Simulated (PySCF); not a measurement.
Computed structure and properties of [Ce(NC)2]2+

System: [Ce(NC)2]2+ (singlet); start: template (C2v). Method: PySCF 2.14.0, RKS PBE0, Ce lcecp-2-SVP with ECP46, N def2-SVP, C def2-SVP; non-relativistic Hamiltonian with scalar-relativistic core potentials where named; density fitting; no spin-orbit coupling.

Input of the relaxation:

```python
mol = gto.M(atom='''
Ce     0.00000     0.00000    -0.31430
N      2.09460    -0.00000     0.62310
C      3.17160    -0.00000     1.10510
N     -2.09460     0.00000     0.62310
C     -3.17160     0.00000     1.10510''',
    basis={'Ce': 'lcecp-2-SVP', 'N': 'def2-SVP', 'C': 'def2-SVP'},
    ecp={'Ce': 'lcecp-2-SVP'},
    charge=2, spin=0)
mf = dft.RKS(mol, xc='PBE0')
mf.grids.atom_grid = (50, 194)  # f atoms: unpruned, at least (60, 302)
mf = mf.density_fit()  # fitting sets: Ce AutoAux, N def2-universal-JKFIT, C def2-universal-JKFIT
mf.conv_tol = 1e-08; mf.max_cycle = 55
mf.kernel(dm0)  # dm0: converged density of the start geometry
# quasi-Newton relaxation in Cartesian coordinates to a largest gradient under 0.00045 Eh/bohr, steps kept in the point group
```

Run from Python with OMP_NUM_THREADS=2; the lines above give its settings. Where DIIS fails, smearing, a level shift and second-order steps follow.
It took 37 s on 2 threads of Intel(R) Xeon(R) Platinum 8488C (Sapphire Rapids), with other jobs on the host, from the converged density of the start.

Course of the relaxation:

```tsv
step	energy above end (eV)	largest force component within the symmetry (eV/Å)
0	1.6301	7.333
1	0.8138	2.754
2	0.3842	1.592
3	0.1985	0.904
4	0.0773	0.690
5	0.0306	0.281
6	0.0251	0.290
7	0.0183	0.323
8	0.0105	0.382
9	0.0032	0.270
10	0.0003	0.037
11	0.0003	0.112
12	0.0000	0.023
13	0.0000	0.005
```

Relaxed geometry (C2v):

```xyz
5

Ce    0.0000    0.0000   -0.7339
N     1.5869    0.0000    0.5576
C     2.4994    0.0000    1.3804
N    -1.5869    0.0000    0.5576
C    -2.4994    0.0000    1.3804
```

```
    contact      Å
Ce1–N2 (NC)  2.046
Ce1–N4 (NC)  2.046
```

On the finer grid (75, 302):

```json
{
  "HOMO": "not given (4f levels lie in the core)",
  "LUMO": "not given (4f levels lie in the core)",
  "Dipole about the centre of mass": "4.86 D",
  "Set of Mulliken populations of Ce1 outside the core potential": "s 2.08, p 6.04, d 1.65, f 0.11",
  "D3(BJ) dispersion energy (not in the energies)": "-0.122 eV"
}
```

```tsv
atom	Mulliken (e)	Löwdin (e)	spin (e)
Ce1	2.12	1.95	0.00
N2	-0.38	-0.31	0.00
C3	0.32	0.33	0.00
N4	-0.38	-0.31	0.00
C5	0.32	0.33	0.00
```

The large-core potential holds the 4f shell empty.

On the grid (50, 194), as all that follows. Harmonic modes: a minimum; lowest 79 cm⁻¹ (negative: unstable), highest 1927 cm⁻¹, zero-point energy 0.360 eV.

Taking off one NC (charge -1, singlet; the rest: singlet) in vacuum, both parts rigid, costs 21.20 eV; the small basis without counterpoise inflates it. Most of it is the attraction of opposite charges; other ways to part are cheaper, and one spin state was tried for the rest.

Rigid scan of NC along the line from its metal:

distance to N2 (Å), energy (eV) and a bar:
```
     1.75      1.828 ##############################
     1.85      0.701 ############
     1.95      0.151 ##
     2.05      0.000 
     2.15      0.116 ##
     2.25      0.403 #######
     2.45      1.234 ####################
```

One start shape was tried, so this needn't be the lowest isomer.
